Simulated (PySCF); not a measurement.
Isomers of C4H8F2Si.

All values: CAM-B3LYP/def2-SVPD (PySCF) at GFN2-xTB geometries, gas phase, one conformer each. Core orbitals are frozen in the response; Δα² is half the sum of the squared differences of the principal polarisabilities.

**Question.** Rank by HOMO energy, highest first.
A. `[CH3:1][C@@:2]1([CH:3]([F:4])[F:5])[CH2:6][SiH2:7]1` with C1–C2–C3–F4 52°
B. `[F:1][C@@H:2]1[CH2:3][CH2:4][C@H:5]([F:6])[SiH2:7]1` with F1–C2–C3–C4 -82°, C2–C3–C4–C5 -51°, C3–C4–C5–F6 161°, C4–C5–Si7–C2 -16°
C. `[F:1][C@@H:2]1[CH2:3][CH2:4][SiH2:5][C@H:6]1[F:7]` with F1–C2–C3–C4 -69°, C2–C3–C4–Si5 -38°, C3–C4–Si5–C6 15°, C4–Si5–C6–F7 -106°
D. `[F:1][C@@H:2]1[CH2:3][CH2:4][SiH2:5][C@@H:6]1[F:7]` with F1–C2–C3–C4 -65°, C2–C3–C4–Si5 -32°, C3–C4–Si5–C6 4°, C4–Si5–C6–F7 145°
E. `[F:1][CH:2]([F:3])[CH2:4][C@H:5]1[CH2:6][SiH2:7]1` with F1–C2–C4–C5 67°, C2–C4–C5–C6 -161°

**Answer.** E (-8.27 eV), A (-8.53 eV), B (-9.35 eV), D (-9.52 eV), C (-9.64 eV).

All values together:

| SMILES | μ (D) | HOMO (eV) | LUMO (eV) | α (Å³) | Δα (Å³) |
| --- | --- | --- | --- | --- | --- |
| C=C([SiH3])CC(F)F | 2.25 | -9.33 | 0.45 | 11.37 | 3.05 |
| FC(F)C[C@H]1C[SiH2]1 | 2.34 | -8.27 | 0.98 | 11.24 | 2.79 |
| F[C@@H]1CC[C@@H](F)[SiH2]1 | 0.00 | -9.47 | 1.12 | 10.64 | 1.57 |
| F[C@@H]1C[SiH2][C@H](F)C1 | 2.01 | -9.68 | 0.98 | 10.62 | 1.92 |
| C[C@@]1(C(F)F)C[SiH2]1 | 2.85 | -8.53 | 0.73 | 11.24 | 2.55 |
| FC(F)[C@@H]1CC[SiH2]1 | 2.88 | -9.70 | 0.80 | 10.77 | 2.03 |
| F[C@@H]1C[SiH2][C@@H](F)C1 | 2.00 | -9.76 | 1.04 | 10.62 | 1.82 |
| F[C@@H]1CC[C@H](F)[SiH2]1 | 2.68 | -9.35 | 1.03 | 10.64 | 1.62 |
| F[C@@H]1CC[SiH2][C@H]1F | 1.40 | -9.64 | 1.11 | 10.61 | 1.55 |
| F[C@@H]1CC[SiH2][C@@H]1F | 3.26 | -9.52 | 1.02 | 10.60 | 1.67 |

Conformers: `[CH2:1]=[C:2]([SiH3:3])[CH2:4][CH:5]([F:6])[F:7]` with C1–C2–C4–C5 107°, C2–C4–C5–F6 70°; `[F:1][CH:2]([F:3])[CH2:4][C@H:5]1[CH2:6][SiH2:7]1` with F1–C2–C4–C5 67°, C2–C4–C5–C6 -161°; `[F:1][C@@H:2]1[CH2:3][CH2:4][C@@H:5]([F:6])[SiH2:7]1` with F1–C2–C3–C4 -80°, C2–C3–C4–C5 -50°, C3–C4–C5–F6 -80°, C4–C5–Si7–C2 -13°; `[F:1][C@@H:2]1[CH2:3][SiH2:4][C@H:5]([F:6])[CH2:7]1` with F1–C2–C3–Si4 -159°, C2–C3–Si4–C5 14°, C3–Si4–C5–F6 132°, Si4–C5–C7–C2 -36°; `[CH3:1][C@@:2]1([CH:3]([F:4])[F:5])[CH2:6][SiH2:7]1` with C1–C2–C3–F4 52°; `[F:1][CH:2]([F:3])[C@@H:4]1[CH2:5][CH2:6][SiH2:7]1` with F1–C2–C4–C5 166°, C2–C4–C5–C6 -128°, C4–C5–C6–Si7 8°, C5–C6–Si7–C4 -7°, C2–C4–Si7–C6 125°; `[F:1][C@@H:2]1[CH2:3][SiH2:4][C@@H:5]([F:6])[CH2:7]1` with F1–C2–C3–Si4 -159°, C2–C3–Si4–C5 14°, C3–Si4–C5–F6 -104°, Si4–C5–C7–C2 -36°; `[F:1][C@@H:2]1[CH2:3][CH2:4][C@H:5]([F:6])[SiH2:7]1` with F1–C2–C3–C4 -82°, C2–C3–C4–C5 -51°, C3–C4–C5–F6 161°, C4–C5–Si7–C2 -16°; `[F:1][C@@H:2]1[CH2:3][CH2:4][SiH2:5][C@H:6]1[F:7]` with F1–C2–C3–C4 -69°, C2–C3–C4–Si5 -38°, C3–C4–Si5–C6 15°, C4–Si5–C6–F7 -106°; `[F:1][C@@H:2]1[CH2:3][CH2:4][SiH2:5][C@@H:6]1[F:7]` with F1–C2–C3–C4 -65°, C2–C3–C4–Si5 -32°, C3–C4–Si5–C6 4°, C4–Si5–C6–F7 145°.

Timing: 10 timed runs behind this (TDDFT CAM-B3LYP/def2-SVPD; inputs of 15 atoms) needed 30 to 98 s of wall time each (median 91 s), on one thread of AMD EPYC 7R43 or Arm Neoverse N1. The hosts were shared, so the times are rough.
